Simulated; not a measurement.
One composition, many first guesses: [neopentasilane]+. Multiplicity 2 throughout.

Atoms are numbered as in this geometry, which each start damages in one way:

```xyz
17

Si    -0.4088    -0.8743    -2.1375
Si     0.0000     0.0000     0.0000
Si    -0.0117     2.3432    -0.0984
Si    -1.6710    -0.7289     1.4755
Si     2.0915    -0.7400     0.7604
H     -1.7036    -0.4516    -2.6771
H     -0.4157    -2.3393    -2.1513
H      0.6000    -0.4583    -3.1150
H      0.2382     2.9597     1.2069
H     -1.2927     2.8775    -0.5675
H      1.0109     2.8706    -1.0052
H     -3.0094    -0.3006     1.0613
H     -1.7220    -2.1888     1.5865
H     -1.4783    -0.2193     2.8355
H      2.1713    -2.2003     0.8468
H      3.1871    -0.3192    -0.1164
H      2.4142    -0.2306     2.0956
```
Charge +1, spin multiplicity 2.

Level of theory: PBE0/def2-TZVP, unrestricted.

```
                             start                                                                                                                                                            first stationary point  final structure  point group  ΔE (kcal/mol)
-  -------------------------------  --------------------------------------------------------------------------------------------------------------------------------------------------------------------------------  ---------------  -----------  -------------
A   all coordinates scaled by 0.88                                                                                                                                                                           minimum       same bonds           C2            0.0
B  bond Si2-Si4 stretched by 0.5 A  saddle of order 2 or more (C3v; mode on Si/H; against the end: Si–Si 2.36/2.58 against 2.36/2.45 Å; sorted bond angles differing by up to 20°, perhaps another electronic state)       same bonds           C2            0.0
C   all coordinates scaled by 1.25                                                                                                                                                                           minimum       same bonds           C2            0.0
```

A symmetric start tends to keep its symmetry and may stop on a saddle point; such points were followed down their imaginary modes. ΔE is the electronic energy of the final structure above the lowest one found. Bonds are judged by distance (1.2 times the sum of covalent radii, 1.32 for bridging hydrogen, 1.5 where pieces are held stiffly; atoms across a flat four-ring of two O, N, S or halogen bridges, and doubly bridged s-block atoms, are not joined). These are local relaxations, not a global search.
